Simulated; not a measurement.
Reactions of Br2GeH2, SMILES `[Br][GeH2][Br]`.

Computed with an electronic-structure code on PBE0-D4/def2-TZVP structures; ΔE is electronic, products minus reactants. CCSD(T)/CBS is the MP2 limit (def2-TZVPP, def2-QZVPP) plus CCSD(T) − MP2 in def2-TZVPP, frozen cores. This one scheme is used for every species. DFT in def2-TZVPP. def2 core potentials past Kr. For Br, Ge, I, Sn outer-core shells are correlated without core-valence functions, which leaves a few kJ/mol of doubt a bond. Scalar relativity is left out up to krypton. Each species was taken in one conformer, which may not be the lowest. Close contacts that the SMILES don't draw, and that count in the energies: I···B 2.50 Å in `BCI`.

```
                                                                           reaction  PBE-D4 (kJ/mol)  B2PLYP (kJ/mol)
                              `[Br][GeH2][Br]` + `BCI` → `[BH2][GeH2][Br]` + `BrCI`              192              190
`[Br][GeH2][Br]` + `C[O][SnH]([OH])[Cl]` → `[Cl][GeH2][Br]` + `C[O][SnH]([OH])[Br]`               -5               -5
                       `[Br][GeH2][Br]` + `NB(N)Br` → `[Br][GeH]([Br])[Br]` + `NBN`               -3               -1
                      `[Br][GeH2][Br]` + `CC(F)CF` → `[CH3][GeH2][Br]` + `FCC(F)Br`              108              114
                          `[Br][GeH2][Br]` + `C[SiH3]` → `[GeH3][Br]` + `C[SiH2]Br`              -16              -17
                              `[Br][GeH2][Br]` + `FBBr` → `[F][GeH2][Br]` + `BrBBr`               82               84
        `[Br][GeH2][Br]` + `F[CH2][AlH][Br]` → `F[CH2][GeH2][Br]` + `[Br][AlH][Br]`              -77              -83
```

Give the CCSD(T)/CBS values in the same order. (Estimate.)

The program gave: 189, -7, 3, 112, -22, 82, -89 kJ/mol.

Largest T1 diagnostic: 0.013, for `C[O][SnH]([OH])[Cl]`.

Wall times of runs on species here (4 to 11 atoms): PBE-D4/def2-TZVPP single point (22 runs), 0.75 to 5.5 s each; PBE0-D4/def2-TZVP vibrational analysis (19 runs), 18 s to 3.5 min each. They ran on 2 to 4 threads of various AMD EPYC, Arm Neoverse and Intel Xeon processors (where recorded). Some hosts were shared, so the times are rough. The program was a development build.
